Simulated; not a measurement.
Z-matrix (Å, degrees):
```
Si
C 1 1.910
C 1 1.858 2 45.9
B 1 1.960 2 116.9 3 97.2
H 1 1.482 2 114.7 3 -102.3
H 2 1.087 1 118.2 3 -110.4
H 2 1.088 1 115.7 3 109.4
C 3 1.318 1 150.4 2 178.6
H 4 1.194 1 124.2 2 166.8
H 4 1.195 1 117.0 2 -15.3
H 8 1.089 3 121.3 1 -179.0
H 8 1.084 3 121.7 1 1.5
```

Total charge 0; spin multiplicity 1.

Q: List the r2SCAN/def2-TZVPP orbital energies in eV (the Gaussian-basis code of the program). (An estimate is asked.)

A: The calculation gave: Occupied: -1790.59, -273.56, -273.35, -273.26, -180.68, -141.12, -96.00, -95.98, -95.92, -21.06, -18.35, -14.30, -13.36, -12.13, -11.38, -11.24, -10.58, -8.91, -7.93, -7.19, -6.78, -6.28. Lowest empty: -3.03, -1.26, 0.41, 0.91, 1.56, 1.79, 2.57, 2.86.
